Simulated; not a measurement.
A nudged elastic band was laid between two geometries of CH6O2Sn (10 atoms, charge 0, multiplicity 1).

Level of theory: RKS B3LYP/def2-SVP.

| Property | Result |
| --- | --- |
| movable images | 9 |
| climbing image | yes |
| spring | 5.0 eV/Å² |
| optimiser | quadratic models (default) |
| start path | through a guess of the saddle point |
| force threshold | 0.03 eV/Å |
| iteration limit | 60 |
| end points | relaxed |

Image 0:

```xyz
10
Properties=species:S:1:pos:R:3
Sn -0.017 0.060 0.376
H 0.058 0.027 2.104
O 1.844 -0.147 -0.333
H 2.405 -0.695 0.231
C -0.844 1.762 -0.631
H -1.840 1.494 -1.009
H -0.918 2.622 0.049
H -0.179 2.008 -1.470
O -1.117 -1.480 -0.270
H -0.726 -2.342 -0.070
```

Image 10:

```xyz
10
Properties=species:S:1:pos:R:3
Sn -1.113 0.089 0.781
H 1.719 -0.379 1.620
O 1.335 0.093 0.866
H 1.145 -0.609 0.177
C -0.938 1.710 -0.713
H -1.934 1.970 -1.110
H -0.497 2.615 -0.264
H -0.301 1.362 -1.541
O -0.281 -1.314 -0.547
H -0.470 -2.228 -0.292
```

Problem. What changes between the two ends?

Solution. Bonds broken: Sn1–H2. Bonds formed: H2–O3.

Problem. Give the energies along the band, and the barrier.

Solution. The forces met the threshold. The highest image is number 3 of 0 to 10, 175.8 kJ/mol above the first end and 225.9 kJ/mol above the last; the last end lies 50.1 kJ/mol below the first. Neighbouring images differ by up to 1.6 eV, so the band resolves the path poorly. A vibrational analysis at the climbing image gives one clearly imaginary mode, 1198i cm⁻¹: a first-order saddle point. The orbitals stay closed-shell, which can raise the energy where a bond breaks towards radicals; this wasn't checked here.

```
image  path coordinate (Å)  energy (kJ/mol)  Sn1–H2 (Å)  H2–O3 (Å)
    0                 0.00              0.0        1.73       3.03
    1                 0.78             -0.2        1.73       3.04
    2                 1.56             43.1        1.71       2.48
    3                 2.35            175.8        1.77       1.58
    4                 2.93             21.2        2.15       1.02
    5                 3.51            -24.2        2.71       0.97
    6                 4.09            -39.7        2.94       0.97
    7                 4.67            -49.0        3.01       0.97
    8                 5.25            -49.4        3.00       0.97
    9                 5.84            -49.9        2.99       0.97
   10                 6.42            -50.1        2.99       0.97
```

Problem. What is the geometry of the highest image?

Solution. 
```xyz
10
Properties=species:S:1:pos:R:3
Sn -0.278 0.158 0.612
H 1.111 -0.173 1.665
O 1.870 -0.024 0.282
H 2.142 -0.905 -0.028
C -0.933 1.776 -0.674
H -1.549 1.338 -1.471
H -1.509 2.524 -0.112
H -0.028 2.238 -1.096
O -1.110 -1.399 -0.351
H -1.052 -2.224 0.151
```

Run time: 9.8 min on 2 threads of Arm Neoverse V1, on a shared host, peak memory 0.22 GiB.
